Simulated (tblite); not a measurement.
Species: C4H6F4Si.
Structure used (GFN2-xTB), in Å, numbered top down from 1:
```
atom  x, y, z in Å
C1    -2.1339   -0.2509   -0.3634
C2    -0.7091   -0.6556   -0.4719
C3     0.3600   -0.0257    0.0168
Si4    2.1366   -0.6230   -0.1724
F5     2.0027   -1.9883   -1.0160
C6     0.2170    1.2471    0.7789
F7    -0.3450    2.2444    0.0678
F8     1.4116    1.7223    1.1855
F9    -0.5235    1.1277    1.8985
H10   -2.5532   -0.1397   -1.3633
H11   -2.6940   -1.0410    0.1371
H12   -2.2713    0.6769    0.1825
H13   -0.5350   -1.5752   -1.0159
H14    2.7133   -0.9948    1.1076
H15    2.9196    0.2837   -0.9937
```

Computed values, GFN2-xTB/tblite, gas phase, harmonic and unscaled. Against measured fundamentals such values can be off by several per cent, at times by over 20. Modes of hydrogen on silicon can be 10 to 20 % off. One conformer, not necessarily the lowest.

Harmonic wavenumbers (cm⁻¹): 38.8, 65.2, 102.0, 126.2, 161.0, 161.6, 215.0, 240.0, 320.9, 423.4, 425.5, 472.6, 488.5, 528.9, 561.5, 617.6, 693.4, 717.4, 754.2, 818.1, 848.1, 933.0, 1011.7, 1017.2, 1034.5, 1065.4, 1124.0, 1203.3, 1323.9, 1395.7, 1458.4, 1471.2, 1683.6, 2352.2, 2365.6, 3000.5, 3015.3, 3058.7, 3078.1.

A = 1824, B = 1040, C = 759.2 MHz; mass 158.017 u (most abundant isotopes); point group Cs, symmetry number 1.

**Question.** Zero-point energy?

**Answer.** Half the sum of the wavenumbers: 20186 cm⁻¹ = 241.48 kJ/mol.

**Question.** Entropy at 273.15 K, 1 bar (ideal gas, RRHO, classical rotation)?

**Answer.** Translation 170.18, rotation 123.55, vibration 125.76: S = 419.5 J/(mol K).

**Question.** And Cp and H(273.15 K) − H(0)?

**Answer.** Cp = 157.42 J/(mol K), of which vibrations give 124.16 (their classical limit is 39 R = 324.3); H(273.15 K) − H(0) = 27.00 kJ/mol without the zero-point energy, 17.91 from vibrations.

**Question.** What must be added to the electronic energy to get the Gibbs energy at 273.15 K and 1 bar?

**Answer.** ZPE + [H(273.15 K) − H(0)] − T·S = 241.48 + 27.00 − 114.58 = 153.90 kJ/mol.

**Question.** Which modes carry the vibrational entropy at 273.15 K?

**Answer.** 38.8 cm⁻¹: 21.53; 65.2 cm⁻¹: 17.24; 102.0 cm⁻¹: 13.58; 126.2 cm⁻¹: 11.86; 161.0 cm⁻¹: 9.93; 161.6 cm⁻¹: 9.90 J/(mol K); the other 33 give 41.71 together.

**Question.** How do the functions run with temperature in this model?

**Answer.** 
```tsv
T (K)	S (J/(mol K))	Cp (J/(mol K))	H − H(0) (kJ/mol)	G − H(0) (kJ/mol)	ln q(vib)
150	341.4	107.1	10.63	-40.57	3.60
250	405.9	148.5	23.45	-78.03	6.57
298.15	433.7	166.6	31.05	-98.25	7.96
400	487.4	199.4	49.75	-145.21	10.81
600	577.5	244.5	94.50	-252.00	16.04
900	685.0	284.3	174.40	-442.06	22.98
```

q(vib) and H(0) count from the zero-point level.

Hindered rotation and anharmonicity are outside this model. Other conformers, if any are populated, would add a mixing term that is left out.

Run on an Arm Neoverse N1 with one thread (shared host). This covers the Hessian and the dipole derivatives.
